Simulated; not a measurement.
Saddle point of CH₆FNSi, singlet (CH₆FNSi ([CH3][SiH]([NH2])[F]) → CH₅NSi ([CH3][SiH][NH]) + HF; bonds formed: F2–H4; bonds broken: Si1–F2, N3–H4), PBE0-D4/def2-TZVP structure:

```
10
angstrom
Si -0.3770 0.5631 -0.0231
F 1.9132 0.2582 -0.6536
N -0.4211 0.3543 -1.6212
H 1.2079 0.2125 -1.3498
H -0.5418 1.8594 0.6914
C -0.2912 -0.8727 1.1216
H -0.6507 1.1166 -2.2433
H 0.4621 -0.7018 1.8939
H -0.0444 -1.7786 0.5672
H -1.2569 -1.0111 1.6169
```

Energies are electronic, without zero-point energy. Barriers and step energies count from the start structure reached by relaxing down the imaginary mode; all methods use the PBE0-D4 structures, on which another method's saddle can fall below an end. Basis: def2-TZVPP, with def2-QZVPP for the basis limit; cores frozen in the correlated methods. B3LYP uses VWN-RPA correlation. Extrapolation: Hartree–Fock as exp(−7.88 √X), correlation as X^−2.97.

```csv
method,barrier (kJ/mol),step energy (kJ/mol)
SPW92,306.6,289.1
PBE-D4,304.8,280.8
BLYP-D4,306.5,277.1
r2SCAN-D4,332.9,308.6
B97M-V,342.3,315.4
PBE0-D4,333.2,306.5
B3LYP-D4,?,299.5
r2SCAN0-D4,?,323.3
BHLYP-D4,361.8,328.5
CAM-B3LYP-D4,343.8,314.2
wB97X-V,346.3,320.3
wB97M-V,338.1,314.3
B2PLYP,337.0,305.2
PBE-QIDH,?,321.0
RPA on PBE,334.2,301.4
HF,397.6,356.6
MP2,339.4,309.1
CCSD,353.9,319.6
CCSD(T),342.2,309.6
```

Task: Fill in the withheld barriers. (An estimate is asked for; the value comes from the calculation.)

Result: The calculation gives: PBE-QIDH 349.7; r2SCAN0-D4 349.9; B3LYP-D4 330.7 kJ/mol. Each is the energy of the saddle less that of the start structure, by the same method.

For comparison, the barrier by CCSD(T) at an estimated basis limit (MP2 extrapolated from triple and quadruple zeta, plus CCSD(T) − MP2 in triple zeta) is 343.5 kJ/mol.

The T1 diagnostic stays at or below 0.016.

Labels in which every atom is bracketed show which atoms are joined, not bond orders.

For scale, one of the runs: CCSD(T)/def2-TZVPP, 219 basis functions, launched by `dft run in.yaml --threads 4 --pin off --events-out ev --progress --plain --max-ram 9574MiB`. Time: 70 s of wall clock on 4 CPU threads of an Arm Neoverse V1; the host was shared. Peak host memory: 3.4 GiB.
